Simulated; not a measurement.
Reactions of `CCC(C)(C)S`.

Gas-phase electronic energies from the program, PBE0-D4/def2-TZVP geometries. CBS: MP2 limit from def2 TZ/QZ plus the TZ coupled-cluster correction, frozen cores. This one scheme is used for every species, atoms too. DFT in def2-TZVPP. No spin–orbit coupling; open shells (•) take unrestricted orbitals. Spin–orbit coupling would lower the free atoms: a little for C, S. For Mg outer-core shells are correlated without core-valence functions, so the limit isn't a true one: a few kJ/mol of doubt a bond, and 10 to 20 or more in all where bonds break to atoms. Each species was taken in one conformer, which may not be the lowest.

```csv
reaction,B2PLYP (kJ/mol),PBE0-D4 (kJ/mol)
`CCC(C)(C)S` + `NCN` → `CCNCN` + `CC(C)S`,25,29
`CCC(C)(C)S` → `CCSC(C)C`,7,9
`CCC(C)(C)S` + `O[SiH](O)[SiH3]` → `CO[SiH](O)[SiH3]` + `CCC(C)S`,52,57
`CCC(C)(C)S` + H₂ → `CCC(C)C` + H₂S,-69,-61
`CCC(C)(C)S` → `CCCSCC`,9,10
`CCC(C)(C)S` → `[CH2]` (triplet) + `CCC(C)S`,427,437
`CCC(C)(C)S` + `[CH3][Mg][Cl]` → `C[CH2][Mg][Cl]` + `CC(C)(C)S`,18,21
`CCC(C)(C)S` → 5 C• + 12 H• + S•,6852,6975
`CCC(C)(C)S` → `CCCCCS`,9,11
`CCC(C)(C)S` → `CC(C)CCS`,6,6
```

Q: Give the CCSD(T)/CBS values in the same order. (Estimate.)

A: The calculation gave: 35, 14, 64, -57, 17, 444, 23, 6933, 17, 11 kJ/mol.

Largest T1 diagnostic: 0.013, for `O[SiH](O)[SiH3]`.

Wall times of runs on species here: PBE0-D4/def2-TZVP vibrational analysis (11 runs), 0.15 s to 5.1 min each. They ran on 2 to 4 threads of various AMD EPYC, Arm Neoverse and Intel Xeon processors (where recorded), plus one NVIDIA H100 GPU for one of the runs. Some shared hosts and GPUs; development build.
